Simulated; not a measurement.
Harmonic frequencies (cm⁻¹) at PBE0-D4/def2-TZVP from the program: 57, 107, 123, 174, 256, 272, 377, 513, 546, 554, 618, 671, 752, 807, 852, 913, 935, 946, 947, 1054, 1073, 1256, 1343, 2218, 2237, 2242, 2244, 2256, 2974, 3796.

Each molecule was computed in one conformer, which needn't be the lowest.

Which molecule is it?
A. `CB(N)B(O)Cl`
B. `CO[SiH2][SiH2]Cl`
C. `OC([SiH3])[SiH2]Cl`
D. `C[Si](O)([SiH3])Cl`

C.

Wall-clock times of runs on species here: PBE0-D4/def2-TZVP vibrational analysis (4 runs), 3.2 to 3.6 min each. They ran on 4 threads of Arm Neoverse V1 (where recorded). Some shared hosts; development build.
